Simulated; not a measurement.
Program: an electronic-structure code. Geometries: PBE0-D4/def2-TZVP. ΔE: electronic, gas phase. CCSD(T)/CBS adds triple-zeta CCSD(T) − MP2 to the extrapolated MP2 energy (def2 sets, frozen cores). This one scheme is used for every species. DFT in def2-TZVPP. def2 core potentials past Kr. For I, Sn outer-core shells are correlated without core-valence functions, which leaves a few kJ/mol of doubt a bond.

Reaction (ligand exchange at the Sn–C bond): `[CH3][Sn]([F])([F])[I]` + HCl → `[F][Sn]([F])([Cl])[I]` + CH₄

`[CH3][Sn]([F])([F])[I]`:

Z-matrix (Å, degrees):
```
C
Sn 1 2.112
H 1 1.089 2 108.9
H 1 1.089 2 108.9 3 -120.4
H 1 1.089 2 107.7 3 119.8
F 2 1.908 1 109.6 3 -175.4
F 2 1.908 1 109.6 3 -63.6
I 2 2.641 1 119.4 3 60.5
```

HCl:

Cartesian coordinates in Å:
```
Cl -0.152 -0.619 0.051
H 0.152 0.619 -0.051
```

`[F][Sn]([F])([Cl])[I]`:

Z-matrix (Å, degrees):
```
Sn
F 1 1.893
Cl 1 2.281 2 107.5
I 1 2.616 2 110.7 3 127.1
F 1 1.893 2 104.1 3 -113.9
```

CH₄:

```xyz
5

C     0.000    0.000    0.000
H     0.917   -0.287   -0.514
H    -0.268   -0.770    0.723
H    -0.804    0.112   -0.727
H     0.155    0.946    0.518
```

```json
{"species": "`[CH3][Sn]([F])([F])[I]`", "r2SCANh energy (Eh)": "-751.89707"}
{"species": "HCl", "r2SCANh energy (Eh)": "-460.78455"}
{"species": "`[F][Sn]([F])([Cl])[I]`", "r2SCANh energy (Eh)": "-1172.21273"}
{"species": "CH₄", "r2SCANh energy (Eh)": "-40.49979"}
```

Task: Work out ΔE.

Result: ΔE = (-1172.21273) + (-40.49979) − (-751.89707) − (-460.78455) = -0.03090 Eh = -0.84 eV. CCSD(T)/CBS gives -0.77 eV.

Largest T1 diagnostic among the species: 0.012.

At CCSD(T), def2-SVP lies −0.08 eV from the extrapolated value and def2-TZVPP +0.05 eV. Leaving LDA and LC-ωPBE aside and taking each functional with its dispersion term where it has one, the values, not all of them listed here, spread over 0.15 eV, from B97M-V to PBE-QIDH. LDA lies +0.08 eV from PBE without D4. In def2-TZVPP, CCSD(T) changes the Hartree–Fock value by +0.20 eV (the triples alone add +0.00 eV) and MP2 changes it by +0.19 eV.

Wall-clock times of runs on species here (2 to 8 atoms): PBE0-D4/def2-TZVPP single point (4 runs), 0.2 to 9.6 s each on 2 to 4 threads; CCSD(T)/def2-SVP single point (4 runs), 0.1 to 12 s each on 2 to 4 threads; B97M-V/def2-TZVPP single point (4 runs), 0.7 to 16 s each on 2 to 4 threads; PBE0-D4/def2-TZVP vibrational analysis (4 runs), 1.5 s to 2.1 min each on 2 to 4 threads, plus one NVIDIA H100 GPU for one of the runs. They ran on AMD EPYC 7R13 or Arm Neoverse V2 (where recorded). Some hosts and some GPUs were shared, so the times are rough. The program was a development build.
